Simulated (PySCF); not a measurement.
CH6F2OSi2, SMILES OC([SiH2]F)[SiH2]F. Heavy atoms are numbered as in [OH:1][CH:2]([SiH2:3][F:4])[SiH2:5][F:6]. Hydrogens are named by the atom that carries them.

The structure is a stationary point at ωB97X-D3(BJ)/def2-SVP. This is a generated structure with no PubChem entry under its InChIKey; it may be hypothetical. Other conformers were not sampled.

The numbers are results of PBE/def2-TZVP (PySCF), not measurements.

ESP charges are fitted to the potential on shells at 1.4 to 2.0 van der Waals radii. Atomic charges (e), one atom of each kind:

```csv
atom,Löwdin,meta-Löwdin,Mulliken,ESP fit,IAO
O1 (OH),0.00,-0.50,-0.38,-0.48,-0.53
C2 (CH),-0.57,[?],-0.11,-0.14,-0.51
Si3 (SiH2),0.18,0.88,0.41,0.36,1.04
F4,0.01,[?],-0.29,-0.22,-0.51
H on O1,0.17,0.34,0.30,0.38,0.36
H on C2,0.17,0.15,0.12,0.20,0.18
H on Si3,-0.03,[?],-0.04,-0.06,-0.14
```

### Question
Fill in the missing entries. (Estimate from the structure and the level; the computed values follow.)

### Answer

- C2 (CH), meta-Löwdin: -0.38
- F4, meta-Löwdin: -0.48
- H on Si3, meta-Löwdin: -0.10

Computed Mayer and Wiberg (Löwdin basis) orders of the bonds:
```
bond    Mayer  Wiberg
------  -----  ------
O1–C2    0.97    1.53
C2–Si3   0.99    1.13
Si3–F4   1.13    1.73
C2–Si5   0.99    1.13
Si5–F6   1.13    1.73
```
